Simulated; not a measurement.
Relaxation of Si(Me)3Cl (intended: SMILES C[Si](C)(C)Cl; torsions set: C1-Si2-C3-H9 = 180 deg, C1-Si2-C4-H12 = 120 deg). Method: B3LYP (VWN5)/def2-TZVP, restricted as run.

Input:
```yaml
crystal:
  periodic: [false, false, false]
  atoms:
    - { symbol: C, position_ang: [-0.7403, 1.6103, -0.386] }
    - { symbol: Si, position_ang: [0.1568, 0.1236, 0.3959] }
    - { symbol: C, position_ang: [1.6324, -0.4149, -0.6822] }
    - { symbol: C, position_ang: [-1.052, -1.324, 0.6612] }
    - { symbol: Cl, position_ang: [0.8767, 0.6987, 2.2214] }
    - { symbol: H, position_ang: [-1.1533, 1.3546, -1.3567] }
    - { symbol: H, position_ang: [-1.5596, 1.9523, 0.24] }
    - { symbol: H, position_ang: [-0.0664, 2.4507, -0.5264] }
    - { symbol: H, position_ang: [2.1531, -1.2629, -0.2469] }
    - { symbol: H, position_ang: [1.3078, -0.7045, -1.6773] }
    - { symbol: H, position_ang: [2.3544, 0.3888, -0.7939] }
    - { symbol: H, position_ang: [-0.7368, -2.206, 0.1128] }
    - { symbol: H, position_ang: [-2.0538, -1.0697, 0.3269] }
    - { symbol: H, position_ang: [-1.1192, -1.597, 1.711] }
basis:
  gaussian: { orbitals: def2-TZVP }
hamiltonian:
  xc: b3lyp5
magnetization:
  spin_polarized: false
relax:
  f_tol: 0.004
  max_steps: 150
  escape_saddle: false
```

Output:

```
[...]
reference -23658.08554037 eV, -869.4186075823 hartree; 29, 29 occupied and 192, 192 virtual orbitals, 1460 factors
relax step   8: F+E_penalty+E_count = -23658.08523466 eV  Δ(F+E_penalty+E_count) = -9.332e-3 eV  max|allowed force component| = 1.013e-1 eV/Å  Δτ_max = 0.0793 Å  (28 SCF iters, accepted)
these checks for a lower state are left out or cut short: starts, cluster_reference, orbital_swaps, neighbouring_geometries, increment
integrals: 0.17 GiB planned
1460 factors; their error is unknown
mean field: 1.43 GiB planned
mean field -23658.09476658 eV, -869.4189466393 hartree, gradient 1.7e-5 eV, S^2 0.000000; 0 other end points of the search recorded, 0 dependent functions left out
the calculation of the forces begins
reference -23658.09507215 eV, -869.4189578687 hartree; 29, 29 occupied and 192, 192 virtual orbitals, 1460 factors
relax step   9: F+E_penalty+E_count = -23658.09476658 eV  Δ(F+E_penalty+E_count) = -9.532e-3 eV  max|allowed force component| = 1.230e-1 eV/Å  Δτ_max = 0.0979 Å  (27 SCF iters, accepted)
these checks for a lower state are left out or cut short: starts, cluster_reference, orbital_swaps, neighbouring_geometries, increment
integrals: 0.17 GiB planned
1460 factors; their error is unknown
mean field: 1.44 GiB planned
mean field -23658.10182323 eV, -869.4192059662 hartree, gradient 1.6e-5 eV, S^2 0.000000; 0 other end points of the search recorded, 0 dependent functions left out
the calculation of the forces begins
reference -23658.10212960 eV, -869.4192172252 hartree; 29, 29 occupied and 192, 192 virtual orbitals, 1460 factors
relax step  10: F+E_penalty+E_count = -23658.10182323 eV  Δ(F+E_penalty+E_count) = -7.057e-3 eV  max|allowed force component| = 3.460e-1 eV/Å  Δτ_max = 0.1463 Å  (27 SCF iters, accepted)
these checks for a lower state are left out or cut short: starts, cluster_reference, orbital_swaps, neighbouring_geometries, increment
integrals: 0.17 GiB planned
1460 factors; their error is unknown
mean field: 1.44 GiB planned
mean field -23658.11973209 eV, -869.4198641048 hartree, gradient 1.7e-5 eV, S^2 0.000000; 0 other end points of the search recorded, 0 dependent functions left out
the calculation of the forces begins
reference -23658.12003729 eV, -869.4198753205 hartree; 29, 29 occupied and 192, 192 virtual orbitals, 1460 factors
relax step  11: F+E_penalty+E_count = -23658.11973209 eV  Δ(F+E_penalty+E_count) = -1.791e-2 eV  max|allowed force component| = 1.116e-1 eV/Å  Δτ_max = 0.1751 Å  (27 SCF iters, accepted)
these checks for a lower state are left out or cut short: starts, cluster_reference, orbital_swaps, neighbouring_geometries, increment
integrals: 0.17 GiB planned
1460 factors; their error is unknown
mean field: 1.43 GiB planned
mean field -23658.11946037 eV, -869.4198541193 hartree, gradient 1.7e-5 eV, S^2 0.000000; 0 other end points of the search recorded, 0 dependent functions left out
the calculation of the forces begins
reference -23658.11976481 eV, -869.4198653072 hartree; 29, 29 occupied and 192, 192 virtual orbitals, 1460 factors
relax step  12: F+E_penalty+E_count = -23658.11946037 eV  Δ(F+E_penalty+E_count) = +2.717e-4 eV  max|allowed force component| = 2.917e-1 eV/Å  Δτ_max = 0.0849 Å  (29 SCF iters, rejected (line search))
these checks for a lower state are left out or cut short: starts, cluster_reference, orbital_swaps, neighbouring_geometries, increment
integrals: 0.17 GiB planned
1460 factors; their error is unknown
mean field: 1.43 GiB planned
mean field evaluation 96: about -23658.0759 eV, gradient 1.6e0 eV
mean field -23658.12148432 eV, -869.4199284981 hartree, gradient 1.7e-5 eV, S^2 0.000000; 0 other end points of the search recorded, 0 dependent functions left out
the calculation of the forces begins
reference -23658.12178910 eV, -869.4199396984 hartree; 29, 29 occupied and 192, 192 virtual orbitals, 1460 factors
relax step  13: F+E_penalty+E_count = -23658.12148432 eV  Δ(F+E_penalty+E_count) = -1.752e-3 eV  max|allowed force component| = 4.661e-2 eV/Å  Δτ_max = 0.0425 Å  (29 SCF iters, accepted)
these checks for a lower state are left out or cut short: starts, cluster_reference, orbital_swaps, neighbouring_geometries, increment
integrals: 0.17 GiB planned
1460 factors; their error is unknown
mean field: 1.43 GiB planned
mean field -23658.12211768 eV, -869.4199517735 hartree, gradient 1.6e-5 eV, S^2 0.000000; 0 other end points of the search recorded, 0 dependent functions left out
the calculation of the forces begins
reference -23658.12242185 eV, -869.4199629518 hartree; 29, 29 occupied and 192, 192 virtual orbitals, 1460 factors
relax step  14: F+E_penalty+E_count = -23658.12211768 eV  Δ(F+E_penalty+E_count) = -6.334e-4 eV  max|allowed force component| = 1.328e-1 eV/Å  Δτ_max = 0.0984 Å  (28 SCF iters, accepted)
these checks for a lower state are left out or cut short: starts, cluster_reference, orbital_swaps, neighbouring_geometries, increment
integrals: 0.17 GiB planned
1460 factors; their error is unknown
mean field: 1.43 GiB planned
mean field -23658.12305795 eV, -869.4199863279 hartree, gradient 1.7e-5 eV, S^2 0.000000; 0 other end points of the search recorded, 0 dependent functions left out
the calculation of the forces begins
reference -23658.12336204 eV, -869.4199975030 hartree; 29, 29 occupied and 192, 192 virtual orbitals, 1460 factors
relax step  15: F+E_penalty+E_count = -23658.12305795 eV  Δ(F+E_penalty+E_count) = -9.403e-4 eV  max|allowed force component| = 1.670e-2 eV/Å  Δτ_max = 0.0122 Å  (31 SCF iters, accepted)
these checks for a lower state are left out or cut short: starts, cluster_reference, orbital_swaps, neighbouring_geometries, increment
integrals: 0.17 GiB planned
1460 factors; their error is unknown
mean field: 1.43 GiB planned
mean field -23658.12312376 eV, -869.4199887462 hartree, gradient 1.7e-5 eV, S^2 0.000000; 0 other end points of the search recorded, 0 dependent functions left out
the calculation of the forces begins
reference -23658.12342777 eV, -869.4199999184 hartree; 29, 29 occupied and 192, 192 virtual orbitals, 1460 factors
relax step  16: F+E_penalty+E_count = -23658.12312376 eV  Δ(F+E_penalty+E_count) = -6.581e-5 eV  max|allowed force component| = 8.118e-4 eV/Å  Δτ_max = 0.0090 Å  (30 SCF iters, accepted)
these checks for a lower state are left out or cut short: starts, cluster_reference, orbital_swaps, neighbouring_geometries, increment
integrals: 0.17 GiB planned
1460 factors; their error is unknown
mean field: 1.43 GiB planned
mean field evaluation 128: about -23658.1231 eV, gradient 2.7e-3 eV
mean field -23658.12314069 eV, -869.4199893684 hartree, gradient 1.7e-5 eV, S^2 0.000000; 0 other end points of the search recorded, 0 dependent functions left out
the calculation of the forces begins
reference -23658.12344467 eV, -869.4200005395 hartree; 29, 29 occupied and 192, 192 virtual orbitals, 1460 factors
relax step  17: F+E_penalty+E_count = -23658.12314069 eV  Δ(F+E_penalty+E_count) = -1.693e-5 eV  max|allowed force component| = 2.362e-3 eV/Å  Δτ_max = 0.0094 Å  (30 SCF iters, accepted)
integrals: 0.17 GiB planned
1460 factors; their error is unknown
mean field: 1.43 GiB planned
mean field -23658.12314069 eV, -869.4199893684 hartree, gradient 1.7e-5 eV, S^2 0.000000; 1 other end points of the search recorded, 0 dependent functions left out
the calculation of the forces begins
reference -23658.12344467 eV, -869.4200005395 hartree; 29, 29 occupied and 192, 192 virtual orbitals, 1460 factors
Total energy: -23658.12344467 eV, -869.4200005395 hartree
Atom 0 at    -0.732247     1.557422    -0.500103 Å, force    -0.000123     0.000639     0.000761 eV/Å
Atom 1 at     0.119444     0.133478     0.365050 Å, force    -0.000183    -0.000872    -0.002362 eV/Å
Atom 2 at     1.651952    -0.411834    -0.559884 Å, force     0.000782     0.000055     0.000568 eV/Å
Atom 3 at    -1.054294    -1.295978     0.648692 Å, force     0.000910     0.001430     0.000795 eV/Å
Atom 4 at     0.735526     0.821826     2.247711 Å, force    -0.000787    -0.000474    -0.001535 eV/Å
Atom 5 at    -1.077043     1.251529    -1.492165 Å, force     0.000568    -0.000095     0.000861 eV/Å
Atom 6 at    -1.599488     1.900819     0.067542 Å, force    -0.000093     0.000334    -0.000272 eV/Å
Atom 7 at    -0.054615     2.404502    -0.624661 Å, force    -0.000171     0.000255     0.000051 eV/Å
Atom 8 at     2.168116    -1.213841    -0.028262 Å, force     0.000208     0.000249    -0.000189 eV/Å
Atom 9 at     1.387395    -0.781344    -1.554915 Å, force    -0.000197     0.000125     0.000569 eV/Å
Atom 10 at     2.353054     0.416185    -0.682749 Å, force     0.000127    -0.000267    -0.000120 eV/Å
Atom 11 at    -1.408037    -1.696063    -0.305932 Å, force    -0.000139    -0.000065    -0.001074 eV/Å
Atom 12 at    -1.925672    -0.981043     1.226317 Å, force    -0.001584     0.000049     0.001020 eV/Å
Atom 13 at    -0.564291    -2.105657     1.193159 Å, force     0.000681    -0.001364     0.000927 eV/Å
Dipole moment:    -0.135469    -0.151312    -0.413859 e Å
```

Vibrations at the relaxed geometry, end of the output:

```
Atom 6 at    -1.599488     1.900819     0.067543 Å, force    -0.000134     0.000358    -0.000307 eV/Å
Atom 7 at    -0.054615     2.404502    -0.624661 Å, force    -0.000188     0.000255     0.000044 eV/Å
Atom 8 at     2.168116    -1.213841    -0.028262 Å, force     0.000202     0.000234    -0.000206 eV/Å
Atom 9 at     1.387395    -0.781344    -1.554915 Å, force    -0.000197     0.000119     0.000565 eV/Å
Atom 10 at     2.353054     0.416185    -0.682749 Å, force     0.000126    -0.000268    -0.000114 eV/Å
Atom 11 at    -1.408037    -1.696063    -0.305932 Å, force    -0.000156    -0.000056    -0.001078 eV/Å
Atom 12 at    -1.925672    -0.981043     1.226317 Å, force    -0.001584     0.000054     0.001031 eV/Å
Atom 13 at    -0.564291    -2.105657     1.193159 Å, force     0.000681    -0.001367     0.000920 eV/Å
Dipole moment:    -0.135468    -0.151312    -0.413859 e Å
Vibrations: 146.23 165.24 166.13 174.23 174.26 222.94 236.61 236.70 467.57 627.47 696.16 696.22 696.78 773.20 773.38 872.23 872.37 872.54 1292.21 1292.40 1300.44 1447.56 1454.52 1454.56 1460.79 1460.92 1472.25 3024.46 3024.74 3026.91 3092.00 3092.30 3094.81 3105.38 3106.31 3106.69 cm⁻¹, zero-point energy 3.048741 eV
```

Outcome: the intended bonds are there; minimum. Bonds are judged by distance (1.2 times the sum of covalent radii, 1.32 for bridging hydrogen, 1.5 where pieces are held stiffly; atoms across a flat four-ring of two O, N, S or halogen bridges, and doubly bridged s-block atoms, are not joined).
